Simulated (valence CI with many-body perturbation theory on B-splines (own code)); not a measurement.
Which ion has this spectrum?

A relativistic CI+MBPT calculation for an atom or ion with 32 electrons gives these levels (eV):

```
J  Parity       E     g
0    even     0.0      
1    even   611.1  1.49
2    even   617.6  1.16
2     odd   796.8  1.50
1     odd   819.4  1.12
2     odd   874.5  0.75
1     odd   906.4  0.84
2     odd  1008.9  1.28
3     odd  1011.0  1.10
1    even  1062.2  0.47
2    even  1069.0  1.11
3    even  1192.3  1.33
2    even  1205.5  1.04
2    even  1234.0  1.32
```

The energies are calculated, and their last digits are not significant.

Problem. Which is it?
A. Lr71+
B. No70+
C. Rf72+
D. Db73+

Solution. C. Rf72+, ground level (4s^2 4p1/2^2) J=0.

The run behind this took 3.1 min of wall time on one thread of Arm Neoverse V2. The host was shared, so the time is rough.
